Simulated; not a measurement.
C3H6BF can be A, `C=C(F)BC`, or B, `B/C(C)=C/F`.

Calculated with an electronic-structure code (gas phase, PBE0-D4/def2-TZVP geometries, no zero-point term in ΔE). CCSD(T)/CBS adds triple-zeta CCSD(T) − MP2 to the extrapolated MP2 energy (def2 sets, frozen cores). Functionals use def2-TZVPP. One conformer a species, not always the lowest.

(1) Which isomer does CCSD(T)/CBS put lower? Give the gap. (Estimate.)

(2) Give E(B) − E(A) in kcal/mol with CCSD/def2-TZVPP, LDA (SPW92), r2SCAN-D4, PBE0-D4, PBE-D4, HF/def2-TZVPP, B2PLYP. (Estimate.)

(3) Does the order hold for the free energy at 298.15 K (harmonic terms from PBE0-D4)? (Estimate.)

Largest T1 diagnostic: 0.012.

## Answers

(1) Computed: A, by 6.7 kcal/mol.

(2) The calculation gave: CCSD/def2-TZVPP 6.5, LDA (SPW92) 6.0, r2SCAN-D4 6.7, PBE0-D4 6.3, PBE-D4 6.3, HF/def2-TZVPP 6.2, B2PLYP 6.4. None reverses the order clearly.

(3) The calculation gave: Yes: G(B) − G(A) = +7.2 kcal/mol, for one conformer each.

At CCSD(T), def2-SVP lies −1.6 kcal/mol from the extrapolated value and def2-TZVPP −0.4 kcal/mol. Leaving LDA and LC-ωPBE aside and taking each functional with its dispersion term where it has one, the values, not all of them listed here, spread over 1.5 kcal/mol, from PBE-QIDH to B97M-V.

Wall times of runs on species here (11 atoms): PBE-D4/def2-TZVPP single point (2 runs), 1.1 to 1.7 s each; PBE0-D4/def2-TZVP vibrational analysis (2 runs), 59 to 93 s each. They ran on 4 threads of Arm Neoverse V2 or Intel Xeon 6975P-C (where recorded). Some hosts were shared, and the program was a development build.
